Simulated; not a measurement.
Minus the highest occupied eigenvalue as an estimate of the ionisation energy, Sm to Sm19+. The LB94 potential has the -1/r tail that LDA and GGA lack but no energy functional. Method: Dirac Kohn-Sham, LB94 model potential, spin-unpolarised, spherical densities, finite nucleus; open shells fill j = l - 1/2 first; Fermi nuclear charge, rms radius 5.0819 fm; computed with a radial shooting solver on a logarithmic mesh with Libxc functionals.

species          configuration   HOMO  -e(HOMO) (eV)  <r> (bohr)  IE, NIST (eV)       kind
Sm                [Xe] 4f6 6s2  6s1/2          6.439        4.02          5.644       exp.
Sm+               [Xe] 4f6 6s1  6s1/2         12.326        3.62          11.08  semi-emp.
Sm2+                  [Xe] 4f6  4f5/2         23.861       0.953           23.6  semi-emp.
Sm3+                  [Xe] 4f5  4f5/2         41.645       0.879           41.6  semi-emp.
Sm4+                  [Xe] 4f4  4f5/2         61.915       0.826           62.7  semi-emp.
Sm5+                  [Xe] 4f3  4f5/2         84.302       0.784             87     theory
Sm6+     [Kr] 4d10 4f4 5s2 5p4  4f5/2         94.900       0.803            103     theory
Sm7+     [Kr] 4d10 4f4 5s2 5p3  4f5/2         112.50       0.793            118     theory
Sm8+     [Kr] 4d10 4f4 5s2 5p2  4f5/2         130.82       0.783            141     theory
Sm9+     [Kr] 4d10 4f4 5s2 5p1  4f5/2         150.34       0.772            158     theory
Sm10+        [Kr] 4d10 4f4 5s2  4f5/2         170.58       0.762            179     theory
Sm11+        [Kr] 4d10 4f3 5s2  4f5/2         198.36       0.733            208     theory
Sm12+        [Kr] 4d10 4f2 5s2  4f5/2         227.66       0.708            237     theory
Sm13+        [Kr] 4d10 4f1 5s2  4f5/2         258.40       0.685            257     theory
Sm14+        [Kr] 4d10 4f1 5s1  4f5/2         282.44       0.678            276     theory
Sm15+            [Kr] 4d10 4f1  4f5/2         307.34       0.672          306.5  semi-emp.
Sm16+                [Kr] 4d10  4d5/2         472.66       0.628            474     theory
Sm17+                 [Kr] 4d9  4d5/2         508.01       0.620            506     theory
Sm18+                 [Kr] 4d8  4d5/2         544.06       0.612            543     theory
Sm19+                 [Kr] 4d7  4d5/2         580.80       0.604            581     theory

Reference values: NIST Atomic Spectra Database (exp. = measured, semi-emp. = semi-empirical, theory = theoretical value adopted there). Spin polarisation and multiplet splitting are left out.

Beside tabulated values, note that spin-unpolarised runs miss the spin-polarisation part of the exchange energy of open shells.

Timing: 20 timed runs behind this needed 0.15 to 7.1 s of wall time each (median 0.26 s), on one thread (processor not recorded).
